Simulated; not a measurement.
Reactions of C₂H₈BFSi, SMILES `BC[SiH](C)F`.

Isolated molecules relaxed with PBE0-D4/def2-TZVP; ΔE leaves out vibrations. CCSD(T)/CBS adds triple-zeta CCSD(T) − MP2 to the extrapolated MP2 energy (def2 sets, frozen cores). This one scheme is used for every species. DFT in def2-TZVPP. For Se outer-core shells are correlated without core-valence functions, which leaves a few kJ/mol of doubt a bond. Scalar relativity is left out up to krypton. Each species was taken in one conformer, which may not be the lowest.

| reaction | CCSD(T)/CBS(def2) (kJ/mol) |
| --- | --- |
| `BC[SiH](C)F` + `F[SiH]([SiH3])S` → `BC[SiH2]F` + `CS[SiH](F)[SiH3]` | ? |
| `BC[SiH](C)F` + `NCOCO` → `C[SiH](F)CN` + `BCOCO` | 51 |
| `BC[SiH](C)F` + `CBCO` → `C[SiH](O)F` + `BCCBC` | -139 |
| `BC[SiH](C)F` + `FCS` → `BCSCF` + `C[SiH2]F` | 66 |
| `BC[SiH](C)F` + `OC(F)[SeH]` → `C[Se]C(O)F` + `BC[SiH2]F` | 60 |
| `BC[SiH](C)F` + `N[SiH](Cl)Cl` → `C[SiH](F)N[SiH](Cl)Cl` + `BC` | -58 |
| `BC[SiH](C)F` + HCl → `C[SiH](F)Cl` + `BC` | ? |
| `BC[SiH](C)F` + NH₃ → `C[SiH](F)CN` + BH₃ | 123 |
| `BC[SiH](C)F` + `OC1N[SiH2]1` → `CN1[SiH2]C1O` + `BC[SiH2]F` | ? |
| `BC[SiH](C)F` + `NC[SiH2]F` → `B[SiH2]CN` + `C[SiH](F)CF` | 303 |

Q: Fill in the missing values. (An estimate is asked.)

A: The calculation gave: `BC[SiH](C)F` + `F[SiH]([SiH3])S` → `BC[SiH2]F` + `CS[SiH](F)[SiH3]`: +66.0 kJ/mol; `BC[SiH](C)F` + HCl → `C[SiH](F)Cl` + `BC`: -87.6 kJ/mol; `BC[SiH](C)F` + `OC1N[SiH2]1` → `CN1[SiH2]C1O` + `BC[SiH2]F`: +72.0 kJ/mol.

Largest T1 diagnostic: 0.013, for `OC1N[SiH2]1`.

Wall times of runs on species here (2 to 15 atoms): PBE0-D4/def2-TZVPP single point (27 runs), 0.2 to 12 s each on 2 to 4 threads, plus one NVIDIA H100 GPU for one of the runs; PBE0-D4/def2-TZVP vibrational analysis (17 runs), 1.5 s to 5.5 min each on 2 to 4 threads. They ran on various AMD EPYC, Arm Neoverse and Intel Xeon processors (where recorded). Some hosts and some GPUs were shared with other jobs. The program was a development build.
